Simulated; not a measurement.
Series: paddlewheels M2(formate)4. All species are isolated molecules in the gas phase. Each species was relaxed from one start; no search for lower structures was made at this level. Multiplicities of some members were assumed. In the def2 sets, heavy atoms carry core potentials.

Level of theory: r2SCAN-D4/def2-TZVP // r2SCAN-D4/def2-SVP. All candidates: neutral, multiplicity 1.

```json
{
 "LUMO": "-3.99 eV",
 "dipole_moment": "0.00 D",
 "HOMO": "-5.35 eV"
}
```

Problem. Say which member has these values.
A. W2(HCO2)4
B. MoW(HCO2)4
C. Zn2(HCO2)4
D. Rh2(HCO2)4

Solution. D, Rh2(HCO2)4. The others give Zn2(HCO2)4: -1.22 eV, 0.00 D, -7.02 eV; W2(HCO2)4: -1.66 eV, 0.00 D, -4.35 eV; MoW(HCO2)4: -2.02 eV, 0.23 D, -4.54 eV
